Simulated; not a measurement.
Question: Calculated with a radial shooting solver on a logarithmic mesh with Libxc functionals: non-relativistic Kohn-Sham, LB94 model potential, spin-unpolarised, spherical densities, point nucleus. Response by self-consistent Sternheimer equations with the Hartree and adiabatic LDA kernel. For heavy and open-shell atoms this level of theory can miss by tens of per cent. Rank Ra3+, Ga2+, Eu2+, Np+, Gd+, Sc3+ (NIST ground configurations) by static dipole polarisability, largest first.

Answer: Np+ 81.27, Gd+ 61.79, Ra3+ 11.53, Eu2+ 8.192, Ga2+ 7.765, Sc3+ 2.212 bohr^3.

Cost: 6 timed runs behind this took 0.3 to 5.8 s of wall time each (median 1.1 s), on one thread (processor not recorded).
